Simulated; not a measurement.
The structure below was handed to an optimiser as a first guess. F2H4OSi2 (intended: SMILES O[Si@@H](F)[SiH2]F), torsions set: F3-Si2-Si4-F5 = -60 deg, H6-O1-Si2-Si4 = -120 deg.

```xyz
9

O     -1.2730     1.3927    -0.7542
Si    -0.5509     0.4718     0.5011
F     -1.7525    -0.3256     1.3748
Si     0.8440    -1.0320    -0.3835
F      1.5506    -1.9356     0.8523
H     -1.0035     2.3269    -0.5658
H      0.1972     1.3642     1.3993
H      0.0955    -1.9257    -1.2797
H      1.8926    -0.3367    -1.1444
```
Charge 0, spin multiplicity 1.

### Question
What does the optimisation end at, by PBE0/def2-TZVP, restricted?

### Answer
After 10 energy evaluations the energy has fallen by 11.7 kcal/mol and the intended bonds are there. The end point (C1): minimum. The set torsions now read -62, -169°.

Final geometry:
```xyz
9

O     -1.0276     1.4286    -0.7256
Si    -0.4824     0.5587     0.5479
F     -1.7034    -0.1242     1.3266
Si     0.8841    -1.0965    -0.4091
F      1.4931    -2.0201     0.7557
H     -1.4803     2.2595    -0.5711
H      0.1785     1.4359     1.5493
H      0.1168    -1.9654    -1.3369
H      2.0214    -0.4765    -1.1368
```

Bonds are judged by distance (1.2 times the sum of covalent radii, 1.32 for bridging hydrogen, 1.5 where pieces are held stiffly; atoms across a flat four-ring of two O, N, S or halogen bridges, and doubly bridged s-block atoms, are not joined).
